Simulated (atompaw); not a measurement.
**Cutoff test, zirconium (Zr), PAW (atompaw)**

```
Element                 : zirconium
Generator               : atompaw 4.2.0.5
Type                    : PAW
Functional              : LDA (PW92)
Relativity              : scalar-relativistic
Frozen core             : [Ar] 3d10
Valence charge          : 12
Reference configuration : 4s2 4p6 4d2 5s2 5p0
Partial waves           : 4s (bound): rc 1.40 bohr; 5s (bound): rc 2.20 bohr; 4p (bound): rc 2.10 bohr; 5p (bound, empty): rc 2.20 bohr; 4d (bound): rc 2.20 bohr; 4d channel at 1.95 Ry: rc 2.20 bohr
Local potential         : troulliermartins scheme with l = 3 at 0 Ry, radius 2.10 bohr
Core correction         : smooth core density matched at 1.20 bohr
Augmentation charge     : sinc compensation charge, radius 1.65 bohr; PAW radius 2.20 bohr; waves and projectors: custom polynom gramschmidtortho
```

The pseudo-atom Hamiltonian at the reference potential is diagonalised in spherical Bessel functions j_l(qr) that vanish at 20 bohr, with q² up to the cutoff. All-electron valence levels (Ry): 4s -4.0070, 5s -0.3373, 4p -2.3891, 5p -0.1137, 4d -0.2745.

Problem. How do the lowest levels (Ry) of each channel move with the cutoff, and are there ghosts?

Solution.

```csv
cutoff (Ry),s #1,s #2,s #3,p #1,p #2,p #3,d #1,f #1,f #2,Σ f·Δε (mRy)
8,-3.9700,-0.3341,0.0038,-2.1084,-0.0989,0.0493,-0.1403,0.1032,0.2151,2032.6
12,-3.9825,-0.3371,0.0033,-2.3611,-0.1125,0.0462,-0.2501,0.1032,0.2150,265.9
18,-3.9915,-0.3372,0.0033,-2.3880,-0.1136,0.0460,-0.2738,0.1032,0.2150,39.0
25,-4.0019,-0.3373,0.0033,-2.3885,-0.1137,0.0459,-0.2740,0.1032,0.2149,14.6
30,-4.0056,-0.3373,0.0033,-2.3889,-0.1137,0.0459,-0.2743,0.1032,0.2149,4.1
40,-4.0066,-0.3373,0.0033,-2.3890,-0.1137,0.0459,-0.2745,0.1032,0.2149,1.2
50,-4.0068,-0.3373,0.0033,-2.3891,-0.1137,0.0459,-0.2745,0.1032,0.2149,0.6
60,-4.0069,-0.3373,0.0033,-2.3891,-0.1137,0.0459,-0.2745,0.1032,0.2149,0.2
400,-4.0070,-0.3373,0.0033,-2.3891,-0.1137,0.0459,-0.2745,0.1032,0.2149,0.0
```

Result: no extra level below or beside the all-electron valence levels (s, p, d, f tested); 10 mRy is reached at 30 Ry and 1 mRy at 50 Ry.

The atompaw run behind this took 4.6 s of wall time on one thread (processor not recorded).
